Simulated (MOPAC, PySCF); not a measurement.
P4O6, neutral singlet in the gas phase. The multiplicity was assumed; other spin states weren't computed.

Z-matrix (Å, degrees):
```
O
P 1 1.6768
P 1 1.6768 2 127.60
O 3 1.6767 1 99.07 2 50.40
O 2 1.6768 1 99.07 3 -50.39
P 5 1.6768 2 127.60 1 50.40
O 6 1.6768 5 99.07 2 50.40
O 2 1.6768 1 99.07 3 50.40
P 8 1.6768 2 127.60 1 -50.39
O 9 1.6767 8 99.07 2 50.39
```
Charge 0, spin multiplicity 1.

All levels are single points at this geometry (B3LYP-D3(BJ)/def2-SVP); Pople sets use spherical d functions. Orbital energies aren't observables, and empty levels follow the basis.

```
level                           HOMO (eV)  LUMO (eV)  gap (eV)  dipole (D)  vertical IE, Delta-SCF (eV)
------------------------------  ---------  ---------  --------  ----------  ---------------------------
B3LYP-D3(BJ)/def2-SVP in PySCF      -7.97      -1.52      6.45        0.00                        10.01
PBE-D3(BJ)/def2-SVP in PySCF        -6.92      -2.35      4.57        0.00                            –
ωB97X-D3(BJ)/def2-SVP in PySCF     -10.64       0.78     11.42        0.00                        10.68
B3LYP/6-31G* in PySCF               -8.01      -1.66      6.35        0.00                        10.01
PBE/6-31G* in PySCF                 -6.96      -2.47      4.49        0.00                            –
HF/6-31G* in PySCF                 -11.31       2.37     13.68        0.00                        10.18
AM1 in MOPAC                        -9.74      -0.71      9.03        0.00                            –
PM3 in MOPAC                        -8.59       0.98      9.57        0.00                            –
PM6 in MOPAC                       -10.41      -0.97      9.44        0.00                            –
PM7 in MOPAC                        -9.45      -2.49      6.96        0.00                            –
```
